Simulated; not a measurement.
```xyz
10

O    -0.712   -0.061    1.899
Si   -0.409   -0.109    0.292
Se   -2.378   -0.459   -0.761
C     1.270   -0.560   -0.224
N     0.731    0.831   -0.512
H    -1.519    0.374    2.180
H    -1.840    0.103   -2.006
H     2.023   -0.630    0.562
H     1.536   -1.129   -1.112
H     1.297    1.640   -0.317
```

Charge 0, multiplicity 1.

(1) List the PBE0/def2-TZVPP orbital energies in eV. (Estimate.)

Results:

(1) Computed: Occupied: -12361.65, -1803.62, -1584.47, -1421.49, -1421.47, -1421.42, -523.16, -390.88, -278.57, -214.89, -158.46, -158.37, -158.22, -145.78, -100.47, -100.45, -100.43, -58.47, -58.45, -58.32, -58.24, -58.23, -28.62, -24.68, -19.82, -17.88, -15.76, -14.47, -12.30, -12.11, -11.03, -10.37, -10.22, -8.87, -8.50, -7.37, -6.76. Lowest empty: -0.06, 0.18, 0.98, 1.35, 1.84, 2.68, 2.74, 3.08.
